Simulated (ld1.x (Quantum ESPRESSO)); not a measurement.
**Building the PAW potential for Ni (Z = 28) (LDA (PZ), scalar-relativistic).**

Ni (Z = 28), PAW, made with ld1.x (Quantum ESPRESSO) 7.5 (LDA (PZ), scalar-relativistic). Core [Ne], reference 3s2 3p6 3d8 4s1.5 4p0 (charge +0.5). Waves: 3s (bound): rcut 1.35, rcutus 1.45 bohr; 4s (bound): rcut 1.35, rcutus 1.45 bohr; 3p (bound): rcut 1.05, rcutus 1.30 bohr; 4p (bound, empty): rcut 1.05, rcutus 1.30 bohr; 3d (bound): rcut 1.00, rcutus 1.35 bohr; 3d channel at 0.05 Ry: rcut 1.00, rcutus 1.35 bohr. Local part: all-electron potential smoothed inside 1.35 bohr (lloc = -1). Core correction: Bessel-smoothed model core inside 1.10 bohr. Augmentation charge: PSQ, inside the norm-conserving radii.

**Question.** Does the generator finish with these settings?

**Answer.** Yes, a potential is produced and its reference levels are reproduced.

**Question.** Is the overlap operator S = 1 + Σ q|β⟩⟨β| positive definite (Bessel basis up to 400 Ry)?

**Answer.** No: its lowest eigenvalue is -0.221, in the s channel, so the generalised eigenproblem breaks down once the basis is large enough.

**Question.** Tests: 3s2 3p6 3d8 4s2 4p0; 3s2 3p6 3d8 4s1 4p0; 3s2 3p6 3d8 4s0 4p0; 3s2 3p6 3d8 4s1 4p1; 3s2 3p6 3d8.5 4s1.5 4p0; 3s2 3p6 3d9 4s0 4p0; 3s1 3p6 3d8 4s2 4p0. Which has the largest error in its energy relative to the reference configuration, and how large is it?

**Answer.** 3s2 3p6 3d9 4s0 4p0, with +23 meV (all-electron minus pseudo) on +2.72 eV.

The ghost test of this file was not conclusive. Its overlap operator is not positive definite in a basis up to 400 Ry (lowest eigenvalue s -0.22), so the file is unfit for use: the generalised eigenproblem breaks down once the basis is large enough, and its test numbers describe a broken file.

The run behind this took 1.8 s of wall time on one thread (processor not recorded).
